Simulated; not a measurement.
Results at the PBE0-D4/def2-TZVP geometry: HOMO–LUMO gap (PBE/def2-TZVPP) 6.55 eV; HOMO energy (ωB97M-V/def2-TZVPP) -10.58 eV; ideal-gas entropy at 298 K and 1 bar (rigid rotor, harmonic PBE0-D4/def2-TZVP) 342 J/(mol·K).

Each molecule was computed in one conformer, which needn't be the lowest.

**Question.** Which molecule gave them?
A. `C[CH2][GeH2][Cl]`
B. `ClC[CH2][GeH3]`
C. `C#C[NH][SnH3]`
D. `[SiH3]C1[SiH2][SiH2]1`

**Answer.** B. The others give `C[CH2][GeH2][Cl]`: 6.19, -10.46, 344; `C#C[NH][SnH3]`: 3.62, -8.31, 344; `[SiH3]C1[SiH2][SiH2]1`: 3.46, -8.47, 344.

Wall-clock times of runs on species here: PBE0-D4/def2-TZVP vibrational analysis (4 runs), 2.2 to 2.9 min each. They ran on 2 to 4 threads of Arm Neoverse V1 or Arm Neoverse V2 (where recorded). Some shared hosts; development build.
